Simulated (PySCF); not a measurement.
This script is equivalent to a calculation on Pu⁸⁶⁺ (plutonium, charge +86).

```python
from pyscf import gto, scf, dft, mp, cc
mol = gto.M(atom="Pu 0 0 0", charge=86, spin=2, symmetry="D2h",
            basis=gto.etbs([(0, 17, 73, 2.2), (1, 10, 95, 2.2), (2, 5, 360, 2.4), (3, 5, 540, 2.4), (4, 4, 820, 2.4)]))
mf = scf.UHF(mol)
mf.irrep_nelec = {'Ag': (2, 2), 'B1u': (1, 0), 'B2u': (1, 1), 'B3u': (1, 0)}
mf.kernel()
```

(1) What total energy does it give?

(2) Which occupied shell lies highest, and where?

(3) What is ⟨S²⟩, and what would a pure spin state give?

A non-relativistic calculation at this Z misses sizeable relativistic shifts. Spin-orbit coupling is strong in this species (close to jj coupling), so the high-spin LS determinant is a model state, not a physical level.

Results:

(1) -14938.47581 hartree (calculated).

(2) 2p β, at -26785.0 eV.

(3) 2.000, against 2.00.
